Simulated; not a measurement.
Bh III, configuration [Rn] 5f14 6d3 7s1 7d1 (not the ground configuration). Method: scalar-relativistic Kohn-Sham, SCAN, spin-polarised, spherical densities, finite nucleus; open shells are filled with parallel spins first (spin-orbit coupling, left out, can overturn this in heavy ions); meta-GGA in the generalised Kohn-Sham scheme; Fermi nuclear charge, rms radius 5.97 fm (estimated from 0.836 A^(1/3) + 0.57 fm); computed with a radial shooting solver on a logarithmic mesh with Libxc functionals.

Normalised radial functions P(r) = r R(r), r in bohr:

r            6p up    7s up
0.0006531   0.0023   0.0393
0.0009139   0.0039   0.0469
0.001269    0.0065   0.0547
0.001775    0.0108   0.0624
0.002464    0.0177   0.0684
0.003421    0.0286   0.0709
0.004787    0.0461   0.0667
0.006646    0.0716   0.0524
0.0093      0.1079   0.0236
0.01291     0.1510  -0.0183
0.01792     0.1912  -0.0661
0.02508     0.2035  -0.0995
0.03481     0.1485  -0.0846
0.04871    -0.0040  -0.0002
0.06762    -0.1989   0.1096
0.09388    -0.2727   0.1301
0.1314     -0.0466  -0.0243
0.1824      0.3149  -0.1877
0.2552      0.2876  -0.0638
0.3542     -0.2640   0.2300
0.4918     -0.5398   0.1629
0.6881      0.0681  -0.2733
0.9553      0.8661  -0.3686
1.337       1.0007   0.1366
1.856       0.5862   0.6755
2.576       0.1927   0.7270
3.605       0.0299   0.3782
5.004       0.0019   0.1010
7.002       0.0000   0.0110
9.72        0.0000   0.0004
13.49       0.0000   0.0000

6p up: eigenvalue -69.150 eV, 4 radial nodes at r = 0.0484, 0.137, 0.308, 0.671 bohr, <r> = 1.33 bohr, 90 % of the charge inside 1.90 bohr. 7s up: eigenvalue -28.086 eV, 6 radial nodes at r = 0.0113, 0.0487, 0.126, 0.273, 0.561, 1.24 bohr, <r> = 2.45 bohr, 90 % of the charge inside 3.47 bohr.

Empty levels of this run are not shown, since the potential may be unsettled where no density lies.

Timing: the calculation behind this needed 0.44 s on one thread (processor not recorded).
